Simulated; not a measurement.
Reaction (ligand exchange at the Si–C bond): `O[C@@H](F)[Si@H](O)F` + `NBS` → `O[SiH](F)NBS` + `OCF`

Program: an electronic-structure code. Geometries: PBE0-D4/def2-TZVP. ΔE: electronic, gas phase. CCSD(T)/CBS adds triple-zeta CCSD(T) − MP2 to the extrapolated MP2 energy (def2 sets, frozen cores). DFT in def2-TZVPP. B3LYP here is the variant with VWN-RPA as its local correlation; programs differ in this. HSE06 is defined as in plane-wave codes. One conformer a species, not always the lowest.

```csv
level,ΔE (kJ/mol),difference from CCSD(T)/CBS
LDA (SPW92),-79.4,16.7
PBE-D4,-80.4,15.7
r2SCAN-D4,-90.1,6.0
B97M-V,-95.6,0.5
B3LYP-D4,-91.1,5.0
r2SCANh-D4,-92.6,3.5
r2SCAN0-D4,-96.1,0.0
HSE06-D4,-89.5,6.6
CAM-B3LYP-D4,-92.4,3.7
ωB97X-V,-89.7,6.4
ωB97M-V,-90.2,5.9
B2PLYP,-94.6,1.5
PBE-QIDH,-97.9,-1.8
PBE,-79.4,16.7
revPBE,-79.8,16.3
BLYP,-82.7,13.4
r2SCAN,-89.6,6.5
PBE0,-88.4,7.7
B3LYP,-89.7,6.4
r2SCANh,-92.0,4.1
r2SCAN0,-95.5,0.6
HSE06,-88.5,7.6
BHLYP,-99.2,-3.1
CAM-B3LYP,-91.2,4.9
LC-ωPBE,-88.0,8.1
RPA@PBE/def2-TZVPP,-95.6,0.5
HF/def2-SVP,-106.3,-10.2
MP2/def2-SVP,-96.6,-0.5
CCSD/def2-SVP,-94.9,1.2
CCSD(T)/def2-SVP,-93.4,2.7
HF/def2-TZVPP,-111.3,-15.2
SCS-MP2/def2-TZVPP,-101.4,-5.3
CCSD/def2-TZVPP,-99.9,-3.8
CCSD(T)/def2-TZVPP,-98.0,-1.9
HF/def2-QZVPP,-112.2,-16.1
MP2/def2-QZVPP,-100.7,-4.6
SCS-MP2/def2-QZVPP,-100.7,-4.6
HF/CBS(def2),-112.3,-16.2
MP2/CBS(def2),-99.6,-3.5
CCSD/CBS(def2),-98.0,-1.9
CCSD(T)/CBS,-96.1,0
```

Largest T1 diagnostic among the species: 0.012.

From PBE to PBE0 (25 % exact exchange), in def2-TZVPP and without D4, ΔE moves by −9.0 kJ/mol. Leaving LDA and LC-ωPBE aside and taking each functional with its dispersion term where it has one, the values, not all of them listed here, spread over 20.4 kJ/mol, from BHLYP-D4 to PBE-D4.

CCSD(T)/CBS has its own doubt, a few kJ/mol and more with outer-core shells, so smaller differences from it don't rank the levels.

Wall-clock times of runs on species here (6 to 11 atoms): HSE06-D4/def2-TZVPP single point, 1 s on 2 threads; CCSD(T)/def2-SVP single point (4 runs), 0.6 to 8.6 s each on 2 to 4 threads; B97M-V/def2-TZVPP single point (4 runs), 2.7 to 7 s each on 2 to 4 threads; CCSD(T)/def2-TZVPP single point (4 runs), 7.5 s to 4.1 min each on 2 to 4 threads. They ran on Arm Neoverse V1 or virtual AMD Turin (where recorded). Some hosts were shared, and the program was a development build.
